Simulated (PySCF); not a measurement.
- coordinates at the GFN2-xTB level
- σ from GIAO-PBE0/pcSseg-1
- code: PySCF
- non-relativistic Hamiltonian, in vacuum, rapidly exchanging positions averaged, one conformer

Referencing at the same level of theory: TMS for 1H (σref 31.72) and 13C (σref 186.93). Acid and N–H amide carbonyl carbons lie up to 10 ppm further downfield in solution (hydrogen bonding). Shifts are as computed. Against solution values, carbons near 30 ppm lie about +3 ppm off and those near 130 ppm about +5 ppm; carbons on Cl a further +6 ppm. Of 1309 compounds with measured shifts, 239 miss one by over three times the rms of a fit or turn the order of signals round; such compounds aren't used in these exercises. Groups on amide-type nitrogens are kept apart (slow C–N rotation). Carbons bonded to Cl come out too deshielded. OH and NH positions are gas-phase values without hydrogen bonding to other molecules.

Q: Order these molecules by the shift of their most deshielded carbon-bound hydrogen, lowest δ first.
A. C[C@@H](F)/C=C/C(F)F
B. CN([SiH3])[SiH2]/N=C\C(N)=O
C. O[SiH2]CC(F)=C(F)F

A: C (1.80 ppm, hydrogen on an allylic sp3 CH2 bonded to Si), A (6.67 ppm, hydrogen on an allylic sp3 CH bonded to 2 F), B (8.32 ppm, hydrogen on a C=N carbon).

Q: How many 13C and 1H signals does each give (equivalence by symmetry and fast rotation, but not about amide C–N or C=N bonds)? `C/C=C(/Cl)[SiH2][SiH3]`, `CN([SiH3])[SiH2]/N=C\C(N)=O`, `C[C@@H](F)/C=C/C(F)F`, `O[SiH2]CC(F)=C(F)F`

A: C/C=C(/Cl)[SiH2][SiH3]: 3 C, 4 H; CN([SiH3])[SiH2]/N=C\C(N)=O: 3 C, 6 H; C[C@@H](F)/C=C/C(F)F: 5 C, 5 H; O[SiH2]CC(F)=C(F)F: 3 C, 3 H.

Timing: 4 timed runs behind this (PBE0/pcSseg-1 NMR shielding; inputs of 13 to 20 atoms) took 19 s to 1.9 min of wall time each, on one thread of various Arm Neoverse processors. The hosts were shared with other jobs.
